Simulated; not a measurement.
Species: Th12+. Configuration: [Xe] 4f14 5d10. Method: non-relativistic Kohn-Sham, PBE, spin-polarised, spherical densities, point nucleus; relativity is left out, which matters for an element this heavy; computed with a radial shooting solver on a logarithmic mesh with Libxc functionals.

Radial electron density D(r) = 4 pi r^2 rho(r):

```
   r/bohr * D(r) (the largest magnitude, 166, reaches the edge; | marks zero)
 0.001875 |    *
 0.002461 |        *
  0.00323 |            *
  0.00424 |                 *
 0.005566 |                        *
 0.007306 |                               *
 0.009589 |                                    *
  0.01259 |                                      *
  0.01639 |                                    *
  0.02151 |                                   *
  0.02824 |                                      *
  0.03706 |                                               *
  0.04865 |                                                      *
  0.06386 |                                                   *
  0.08382 |                                              *
     0.11 |                                                  *
   0.1433 |                                                   *
    0.188 |                                      *
   0.2468 |                                  *
    0.324 |                                      *
   0.4252 |                         *
   0.5582 |            *
   0.7326 |          *
   0.9616 |       *
    1.252 |  *
    1.644 *
    2.157 *
    2.832 *
```

D(r) has 4 maxima, at r = 0.0126, 0.0519, 0.130, 0.314 bohr, and minima at 0.0215, 0.0865, 0.230 bohr, inside which lie 1.92, 11.48, 30.88 electrons.

Time and hardware: the run behind this took 0.16 s (wall time) on one thread (processor not recorded).
